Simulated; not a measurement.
The numbers below are computed, except where a source is named.
Ionisation ladder of nobelium, from No LXVII to No LXXXVIII. Each ion is in the ground configuration listed by NIST, and IE = E(next ion) - E(this ion). Level of theory: Dirac Kohn-Sham, BLYP, spin-unpolarised, spherical densities, finite nucleus; open shells fill j = l - 1/2 first; Fermi nuclear charge, rms radius 5.9 fm (estimated from 0.836 A^(1/3) + 0.57 fm) (a radial shooting solver on a logarithmic mesh with Libxc functionals).

| species | configuration | E (hartree) | IE, Delta-SCF (eV) | -e(HOMO) (eV) | HOMO | <r> HOMO (bohr) | IE, NIST (eV) | kind | error (eV) |
|---|---|---|---|---|---|---|---|---|---|
| No LXVII | [Kr] | -32970.2186 | 4860.4 | 4817.5 | 4p3/2 | 0.270 | 4850 | theory | +10.4 |
| No LXVIII | [Ar] 3d10 4s2 4p5 | -32791.6024 | 4946.2 | 4903.3 | 4p3/2 | 0.269 | 4930 | theory | +16.2 |
| No LXIX | [Ar] 3d10 4s2 4p4 | -32609.8321 | 5032.2 | 4989.2 | 4p3/2 | 0.268 | 5030 | theory | +2.2 |
| No LXX | [Ar] 3d10 4s2 4p3 | -32424.9015 | 5118.3 | 5075.3 | 4p3/2 | 0.267 | 5110 | theory | +8.3 |
| No LXXI | [Ar] 3d10 4s2 4p2 | -32236.8074 | 5776.7 | 5728.4 | 4p1/2 | 0.239 | 5750 | theory | +26.7 |
| No LXXII | [Ar] 3d10 4s2 4p1 | -32024.5171 | 5873.4 | 5825.0 | 4p1/2 | 0.238 | 5850 | theory | +23.4 |
| No LXXIII | [Ar] 3d10 4s2 | -31808.6751 | 6140.4 | 6093.6 | 4s1/2 | 0.243 | 6110 | theory | +30.4 |
| No LXXIV | [Ar] 3d10 4s1 | -31583.0212 | 6233.7 | 6187.0 | 4s1/2 | 0.242 | 6210 | theory | +23.7 |
| No LXXV | [Ar] 3d10 | -31353.9362 | 9682.7 | 9585.7 | 3d5/2 | 0.120 | 9680 | theory | +2.7 |
| No LXXVI | [Ar] 3d9 | -30998.1028 | 9877.6 | 9779.9 | 3d5/2 | 0.119 | 9860 | theory | +17.6 |
| No LXXVII | [Ar] 3d8 | -30635.1070 | 10073.9 | 9975.5 | 3d5/2 | 0.118 | 10060 | theory | +13.9 |
| No LXXVIII | [Ar] 3d7 | -30264.8965 | 10271.7 | 10172.6 | 3d5/2 | 0.118 | 10270 | theory | +1.7 |
| No LXXIX | [Ar] 3d6 | -29887.4198 | 10470.8 | 10371.0 | 3d5/2 | 0.117 | 10470 | theory | +0.8 |
| No LXXX | [Ar] 3d5 | -29502.6264 | 10671.2 | 10570.8 | 3d5/2 | 0.116 | 10660 | theory | +11.2 |
| No LXXXI | [Ar] 3d4 | -29110.4667 | 11216.3 | 11110.7 | 3d3/2 | 0.111 | 11200 | theory | +16.3 |
| No LXXXII | [Ar] 3d3 | -28698.2747 | 11428.5 | 11322.2 | 3d3/2 | 0.110 | 11410 | theory | +18.5 |
| No LXXXIII | [Ar] 3d2 | -28278.2846 | 11642.1 | 11535.1 | 3d3/2 | 0.109 | 11630 | theory | +12.1 |
| No LXXXIV | [Ar] 3d1 | -27850.4459 | 11857.0 | 11749.3 | 3d3/2 | 0.109 | 11840 | theory | +17.0 |
| No LXXXV | [Ar] | -27414.7104 | 12447.3 | 12356.1 | 3p3/2 | 0.128 | 12420 | theory | +27.3 |
| No LXXXVI | [Ne] 3s2 3p5 | -26957.2804 | 12630.0 | 12538.6 | 3p3/2 | 0.127 | 12600 | theory | +30.0 |
| No LXXXVII | [Ne] 3s2 3p4 | -26493.1353 | 12813.0 | 12721.5 | 3p3/2 | 0.127 | 12800 | theory | +13.0 |
| No LXXXVIII | [Ne] 3s2 3p3 | -26022.2658 | 12996.0 | 12904.5 | 3p3/2 | 0.126 | 12980 | theory | +16.0 |

Reference values: NIST Atomic Spectra Database (exp. = measured, semi-emp. = semi-empirical, theory = theoretical value adopted there). The ionisation energy per charge of the ion left behind rises most, in proportion, at No LXXV ([Ar] 3d10), from 84.239 to 129.10 eV. Spin polarisation and multiplet splitting are left out, so open shells lie too high by an amount that depends on their filling.

Beside tabulated values, note that spin-unpolarised runs miss the spin-polarisation part of the exchange energy of open shells.

Time and hardware: 23 timed runs behind this took 0.05 to 0.1 s of wall time each (median 0.07 s), on one thread (processor not recorded).
